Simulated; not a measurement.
Program: an electronic-structure code. Geometries: PBE0-D4/def2-TZVP. ΔE: electronic, gas phase. CBS: MP2 limit from def2 TZ/QZ plus the TZ coupled-cluster correction, frozen cores. DFT in def2-TZVPP. B3LYP here is the variant with VWN-RPA as its local correlation; programs differ in this. For Se outer-core shells are correlated without core-valence functions, which leaves a few kJ/mol of doubt a bond. Scalar relativity is left out up to krypton. One conformer a species, not always the lowest.

Consider the formal exchange of groups at a P–C bond: `CC(C)(C)P` + `[SiH3][SeH]` → `P[SiH2][SeH]` + `CC(C)C`.

CCSD(T)/CBS gives -52.7 kJ/mol.

Another level gave -63.4 kJ/mol. Which?
A. CCSD/def2-TZVPP
B. B3LYP/def2-TZVPP
C. RPA@PBE/def2-TZVPP
D. CAM-B3LYP/def2-TZVPP

B. B3LYP -63.4, CCSD/def2-TZVPP -52.1, CAM-B3LYP -57.6, RPA@PBE/def2-TZVPP -45.5 kJ/mol.

Largest T1 diagnostic among the species: 0.011.

Leaving LDA and LC-ωPBE aside and taking each functional with its dispersion term where it has one, the values, not all of them listed here, spread over 10.3 kJ/mol, from PBE-D4 to ωB97M-V. LDA lies +10.6 kJ/mol from PBE without D4. At CCSD(T), def2-SVP lies +7.8 kJ/mol from the extrapolated value and def2-TZVPP +2.2 kJ/mol.

CCSD(T)/CBS has its own doubt, a few kJ/mol and more with outer-core shells, so smaller differences from it don't rank the levels.

Wall-clock times of runs on species here (6 to 16 atoms): PBE-D4/def2-TZVPP single point (4 runs), 1.1 to 3.4 s each; PBE0-D4/def2-TZVP vibrational analysis (4 runs), 33 s to 3 min each. They ran on 2 to 4 threads of various Arm Neoverse and Intel Xeon processors (where recorded). Some hosts were shared, and the program was a development build.
